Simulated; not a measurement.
The nuclear charge of the radon ion Rn2+ is varied continuously with 84 electrons held in [Hg] 6p4. All-electron calculation, scalar-relativistic Kohn-Sham, r2SCAN, spin-polarised, spherical densities, finite nucleus; open shells are filled with parallel spins first (spin-orbit coupling, left out, can overturn this in heavy ions); meta-GGA in the generalised Kohn-Sham scheme; Fermi nuclear charge, rms radius 5.6915 fm. Program: a radial shooting solver on a logarithmic mesh with Libxc functionals. By the Hellmann-Feynman theorem dE/dZ = E(electron-nucleus)/Z, the electronic potential at the nucleus (averaged over a nucleus of fixed radius). The scalar-relativistic energy here is not variational (the density holds large components alone), so the two differ by a part that grows with Z.

| Z | E (hartree) | E(electron-nucleus)/Z (hartree) | HOMO | e(HOMO) (eV) | <r> HOMO (bohr) |
|---|---|---|---|---|---|
| 85 | -22861.9573 | -673.432 | 6p | -13.598 | 2.480 |
| 85.1 | -22930.0807 | -674.695 | 6p | -14.571 | 2.453 |
| 85.2 | -22998.3339 | -675.959 | 6p | -15.560 | 2.426 |
| 85.3 | -23066.7169 | -677.224 | 6p | -16.565 | 2.401 |
| 85.4 | -23135.2298 | -678.491 | 6p | -17.585 | 2.377 |
| 85.5 | -23203.8729 | -679.758 | 6p | -18.619 | 2.353 |
| 85.6 | -23272.6462 | -681.027 | 6p | -19.668 | 2.330 |
| 85.7 | -23341.5498 | -682.296 | 6p | -20.732 | 2.308 |
| 85.8 | -23410.5838 | -683.567 | 6p | -21.810 | 2.287 |
| 85.9 | -23479.7485 | -684.839 | 6p | -22.902 | 2.266 |
| 86 | -23549.0439 | -686.112 | 6p | -24.008 | 2.246 |
| 86.1 | -23618.4702 | -687.386 | 6p | -25.127 | 2.227 |
| 86.2 | -23688.0274 | -688.662 | 6p | -26.260 | 2.208 |
| 86.3 | -23757.7158 | -689.938 | 6p | -27.406 | 2.189 |
| 86.4 | -23827.5354 | -691.216 | 6p | -28.566 | 2.171 |
| 86.5 | -23897.4864 | -692.495 | 6p | -29.738 | 2.154 |
| 86.6 | -23967.5690 | -693.775 | 6p | -30.924 | 2.137 |
| 86.7 | -24037.7832 | -695.057 | 6p | -32.122 | 2.120 |
| 86.8 | -24108.1292 | -696.340 | 6p | -33.333 | 2.104 |
| 86.9 | -24178.6072 | -697.624 | 6p | -34.556 | 2.088 |
| 87 | -24249.2173 | -698.909 | 6p | -35.792 | 2.073 |

The central difference of E at Z = 86 is -693.608 hartree, to compare with the third column; the second derivative is -13.1 hartree.

Cost: 21 timed runs behind this took 0.15 to 0.16 s of wall time each (median 0.15 s), on one thread (processor not recorded).
